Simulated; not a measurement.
One change: `C[NH][Ga]([CH3])[CH3]` becomes `CNB(C)C`.

PBE0-D4/def2-TZVP geometries, multiplicity 1. Each molecule was computed in one conformer, which needn't be the lowest.

Scalar relativity is left out up to krypton.

```
                               property  `C[NH][Ga]([CH3])[CH3]`
HOMO–LUMO gap (ωB97M-V/def2-TZVPP) / eV                    10.45
     HOMO energy (PBE0/def2-TZVPP) / eV                    -6.35
    HOMO energy (B3LYP/def2-TZVPP) / eV                    -6.15
  HOMO–LUMO gap (B3LYP/def2-TZVPP) / eV                     6.01
   HOMO–LUMO gap (PBE0/def2-TZVPP) / eV                     6.49
  LUMO energy (ωB97M-V/def2-TZVPP) / eV                     1.77
```

What does the change do to each property? (Best estimate.)

The program gave:
```json
{"property": "HOMO–LUMO gap (ωB97M-V/def2-TZVPP) / eV", "`CNB(C)C`": "11.82", "shift": "1.37"}
{"property": "HOMO energy (PBE0/def2-TZVPP) / eV", "`CNB(C)C`": "-7.36", "shift": "-1.01"}
{"property": "HOMO energy (B3LYP/def2-TZVPP) / eV", "`CNB(C)C`": "-7.15", "shift": "-1.00"}
{"property": "HOMO–LUMO gap (B3LYP/def2-TZVPP) / eV", "`CNB(C)C`": "7.71", "shift": "1.70"}
{"property": "HOMO–LUMO gap (PBE0/def2-TZVPP) / eV", "`CNB(C)C`": "8.25", "shift": "1.76"}
{"property": "LUMO energy (ωB97M-V/def2-TZVPP) / eV", "`CNB(C)C`": "2.12", "shift": "0.35"}
```

With PBE0 the HOMO falls by 1.01 eV and the LUMO rises by 0.75 eV, so the gap widens by about 1.76 eV. PBE moves the HOMO by -0.97 eV and ωB97M-V by -1.02 eV.

Positive LUMOs are unbound, so they and the gaps depend on the basis.

B3LYP here is the variant with VWN-RPA as its local correlation; programs differ in this.

Wall-clock times of runs on species here (15 atoms): PBE0-D4/def2-TZVPP single point (2 runs), 3.4 s each on 2 to 4 threads, plus one NVIDIA H100 GPU for one of the runs; PBE0-D4/def2-TZVP vibrational analysis (2 runs), 93 s to 3.6 min each on 2 to 4 threads, plus one NVIDIA H100 GPU for one of the runs. They ran on AMD EPYC 7R13 or Arm Neoverse V2. The hosts and some GPUs were shared, and the program was a development build.
